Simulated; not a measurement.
Consider the formal exchange of groups at a Ga–C bond: `O=C(O)[CH2][GaH2]` + `C=C(S)CC` → `C=C(S)[CH2][GaH2]` + `CCC(=O)O`.

Gas-phase electronic energies from the program, PBE0-D4/def2-TZVP geometries. CBS: MP2 limit from def2 TZ/QZ plus the TZ coupled-cluster correction, frozen cores. Functionals use def2-TZVPP. For Ga outer-core shells are correlated without core-valence functions, which leaves a few kJ/mol of doubt a bond. Scalar relativity is left out up to krypton. Each species was taken in one conformer, which may not be the lowest. Close contacts that the SMILES don't draw, and that count in the energies: Ga···O 2.50 Å in `O=C(O)[CH2][GaH2]`; Ga···S 2.69 Å in `C=C(S)[CH2][GaH2]`.

| level | ΔE (kJ/mol) |
| --- | --- |
| r2SCAN-D4 | -7.3 |
| B2PLYP | -2.3 |
| PBE0 | -7.8 |
| HF/def2-TZVPP | 3.8 |
| MP2/def2-TZVPP | -3.9 |
| HF/def2-QZVPP | 4.5 |
| MP2/def2-QZVPP | -4.4 |
| HF/CBS(def2) | 4.6 |

**Question.** What does CCSD(T)/CBS give? (An estimate is asked.)

**Answer.** Computed: -4.6 kJ/mol. The listed levels differ from it by -2.7, 2.3, -3.2, 8.4, 0.7, 9.1, 0.2, 9.2 kJ/mol.

Largest T1 diagnostic among the species: 0.015.

In def2-TZVPP, CCSD(T) changes the Hartree–Fock value by −7.1 kJ/mol (the triples alone add −1.5 kJ/mol) and MP2 changes it by −7.7 kJ/mol.

CCSD(T)/CBS has its own doubt, a few kJ/mol and more with outer-core shells, so smaller differences from it don't rank the levels.

Wall times of runs on species here (10 to 13 atoms): PBE0-D4/def2-TZVPP single point (4 runs), 2 to 8.5 s each; MP2/def2-QZVPP single point (4 runs), 19 to 75 s each; PBE0-D4/def2-TZVP relaxation (4 runs), 16 to 95 s each; CCSD(T)/def2-TZVPP single point (4 runs), 2.1 to 10 min each. They ran on 4 threads of various Arm Neoverse processors. The hosts were shared with other jobs. The program was a development build.
